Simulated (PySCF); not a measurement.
A series of related molecules.

All values: CAM-B3LYP/def2-SVPD (PySCF) at PBE0-D3(BJ)/def2-SVP geometries, gas phase, one conformer each. Core orbitals are frozen in the response; Δα² is half the sum of the squared differences of the principal polarisabilities.

Task: Rank by vertical ionisation energy (ΔSCF), highest first.
A. `CCO[Si@H]1CCCO1`
B. `CC(=O)O[Si@@H]1CCCO1`
C. `C1C[Si@@H](C(=O)OC)OC1`

Result: B (10.27 eV), A (9.99 eV), C (9.64 eV).

Task: Rank by dipole moment, lowest first.
A. `[CH3:1][C:2](=[O:3])[O:4][Si@@H:5]1[CH2:6][CH2:7][CH2:8][O:9]1` with C1–C2–O4–Si5 -178°, C2–O4–Si5–C6 -71°, O4–Si5–C6–C7 -123°, Si5–C6–C7–C8 31°, C6–C7–C8–O9 -40°, C7–C8–O9–Si5 30°
B. `[F:1][CH2:2][Si@@H:3]1[CH2:4][CH2:5][CH2:6][O:7]1` with F1–C2–Si3–C4 -74°, C2–Si3–C4–C5 -95°, Si3–C4–C5–C6 -35°, C4–C5–C6–O7 41°, C5–C6–O7–Si3 -26°
C. `[CH3:1][CH2:2][O:3][Si@H:4]1[CH2:5][CH2:6][CH2:7][O:8]1` with C1–C2–O3–Si4 -161°, C2–O3–Si4–C5 179°, O3–Si4–C5–C6 93°, Si4–C5–C6–C7 37°, C5–C6–C7–O8 -38°, C6–C7–O8–Si4 19°

Result: C (0.81 D), A (1.71 D), B (2.06 D).

Task: Rank by mean static polarisability, lowest first.
A. `C1CO[Si@@H](C1)C(OC)=O`
B. `CC(=O)O[Si@@H]1CCCO1`
C. `FC[Si@@H]1CCCO1`

Result: C (11.00 Å³), B (13.23 Å³), A (13.68 Å³).

All values together:

| SMILES | formula | μ (D) | HOMO (eV) | LUMO (eV) | α (Å³) | Δα (Å³) | electrons | α per electron (Å³) | ΔSCF removal energy (eV) |
| --- | --- | --- | --- | --- | --- | --- | --- | --- | --- |
| CC(=O)O[Si@@H]1CCCO1 | C5H10O3Si | 1.71 | -9.52 | 1.03 | 13.23 | 3.62 | 78 | 0.170 | 10.27 |
| CCO[Si@H]1CCCO1 | C5H12O2Si | 0.81 | -9.27 | 1.31 | 13.29 | 3.23 | 72 | 0.185 | 9.99 |
| COC(=O)[Si@@H]1CCCO1 | C5H10O3Si | 1.71 | -8.94 | 0.28 | 13.68 | 4.64 | 78 | 0.175 | 9.64 |
| FC[Si@@H]1CCCO1 | C4H9FOSi | 2.06 | -9.26 | 1.15 | 11.00 | 2.12 | 64 | 0.172 | 10.03 |

Conformers: `[CH3:1][C:2](=[O:3])[O:4][Si@@H:5]1[CH2:6][CH2:7][CH2:8][O:9]1` with C1–C2–O4–Si5 -178°, C2–O4–Si5–C6 -71°, O4–Si5–C6–C7 -123°, Si5–C6–C7–C8 31°, C6–C7–C8–O9 -40°, C7–C8–O9–Si5 30°; `[CH3:1][CH2:2][O:3][Si@H:4]1[CH2:5][CH2:6][CH2:7][O:8]1` with C1–C2–O3–Si4 -161°, C2–O3–Si4–C5 179°, O3–Si4–C5–C6 93°, Si4–C5–C6–C7 37°, C5–C6–C7–O8 -38°, C6–C7–O8–Si4 19°; `[CH3:1][O:2][C:3](=[O:4])[Si@@H:5]1[CH2:6][CH2:7][CH2:8][O:9]1` with C1–O2–C3–O4 0°, O2–C3–Si5–C6 -133°, C3–Si5–C6–C7 -125°, Si5–C6–C7–C8 31°, C6–C7–C8–O9 -42°, C7–C8–O9–Si5 32°; `[F:1][CH2:2][Si@@H:3]1[CH2:4][CH2:5][CH2:6][O:7]1` with F1–C2–Si3–C4 -74°, C2–Si3–C4–C5 -95°, Si3–C4–C5–C6 -35°, C4–C5–C6–O7 41°, C5–C6–O7–Si3 -26°.

Time and hardware: 4 timed runs behind this (TDDFT CAM-B3LYP/def2-SVPD; inputs of 16 to 20 atoms) needed 5.4 to 8 min of wall time each, on one thread of AMD EPYC 7R43 or Arm Neoverse V1. The hosts were shared, so the times are rough.
